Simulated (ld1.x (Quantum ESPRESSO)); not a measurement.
Building the TM potential for Cl (LDA (PZ), scalar-relativistic).

ld1.x (Quantum ESPRESSO) 7.5 input, shortened:

```
&input
   title='Cl', zed=17., rel=1, dft='PZ', iswitch=3,
   config='[Ne] 3s2 3p4.5 3d-2'
 /
 &inputp
   pseudotype=2, tm=.true., lloc=2,
   nlcc=.true., rcore=0.30
 /
3
2S  1  0   2.00   0.00  0.35  0.35  0.0
2P  2  1   6.00   0.00  0.60  0.60  0.0
3D  3  2  -2.00   0.50  0.50  0.50  0.0
 &test
   configts(1)='2s2 2p6 3s2 3p4.5'
 /
```

Occupied shells without a wave of their own: 3p, 3s. They enter only through the test configuration that unscreens the potential, and ld1.x also counts them in the model core charge.

All-electron outer shells of the reference configuration (LDA (PZ), scalar-relativistic, ld1.x):

```csv
shell,level (eV),outermost node (bohr),outermost maximum (bohr)
2s,-257.82,0.12,0.36
2p,-197.74,–,0.30
3s,-26.17,0.56,1.27
3p,-13.91,0.53,1.41
```

Tests: 2s2 2p6 3s2 3p5; 2s2 2p6 3s2 3p4; 2s2 2p6 3s2 3p3; 2s2 2p6 3s1 3p5; 2s2 2p6 3s2 3p1; 2s2 2p6 3s1 3p6; 2s2 2p5 3s2 3p5. Which has the largest error in its energy relative to the reference configuration, and how large is it?

2s2 2p6 3s2 3p1, with -728 meV (all-electron minus pseudo) on +124.63 eV.

A Bessel basis up to 400 Ry misses an occupied level by 0.03 Ry, so cutoffs and ghosts were not judged. ld1.x takes every shell without a wave as core, so the model core holds the 3p, 3s electrons as well and exchange and correlation see them twice. This cancels in the reference configuration, but the file is broken for other ones, and its errors say nothing about a proper core correction.

Cost: the run behind this took 2.7 s on one thread (processor not recorded).
